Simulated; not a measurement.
Tl III, configuration [Xe] 4f14 5d9 6s2 (not the ground configuration). Method: scalar-relativistic Kohn-Sham, r2SCAN, spin-polarised, spherical densities, finite nucleus; open shells are filled with parallel spins first (spin-orbit coupling, left out, can overturn this in heavy ions); meta-GGA in the generalised Kohn-Sham scheme; Fermi nuclear charge, rms radius 5.4759 fm; computed with a radial shooting solver on a logarithmic mesh with Libxc functionals.

Radial electron density D(r) = 4 pi r^2 rho(r):

```
   r/bohr * D(r) (the largest magnitude, 153, reaches the edge; | marks zero)
 0.002083 |          *
 0.002425 |             *
 0.002823 |                *
 0.003287 |                   *
 0.003827 |                      *
 0.004455 |                          *
 0.005186 |                             *
 0.006037 |                                 *
 0.007029 |                                    *
 0.008182 |                                      *
 0.009526 |                                       *
  0.01109 |                                        *
  0.01291 |                                       *
  0.01503 |                                     *
   0.0175 |                                    *
  0.02037 |                                   *
  0.02371 |                                    *
   0.0276 |                                      *
  0.03214 |                                           *
  0.03741 |                                                *
  0.04355 |                                                    *
   0.0507 |                                                      *
  0.05903 |                                                    *
  0.06872 |                                               *
  0.07936 |                                           *
  0.09239 |                                          *
   0.1076 |                                             *
   0.1252 |                                                 *
   0.1458 |                                                  *
   0.1697 |                                             *
   0.1975 |                                    *
     0.23 |                             *
   0.2677 |                            *
   0.3117 |                               *
   0.3628 |                                 *
   0.4224 |                              *
   0.4918 |                       *
   0.5725 |               *
   0.6665 |          *
   0.7759 |        *
   0.9032 |       *
    1.052 |      *
    1.224 |    *
    1.425 |   *
    1.659 | *
    1.931 | *
    2.248 |*
    2.618 *
    3.047 *
    3.547 *
     4.13 *
    4.808 *
    5.597 *
    6.516 *
```

D(r) has 4 maxima, at r = 0.0107, 0.0503, 0.140, 0.360 bohr, and minima at 0.0210, 0.0902, 0.255 bohr, inside which lie 1.88, 11.03, 30.00 electrons.

The calculation behind this took 0.39 s (wall time) on one thread (processor not recorded).
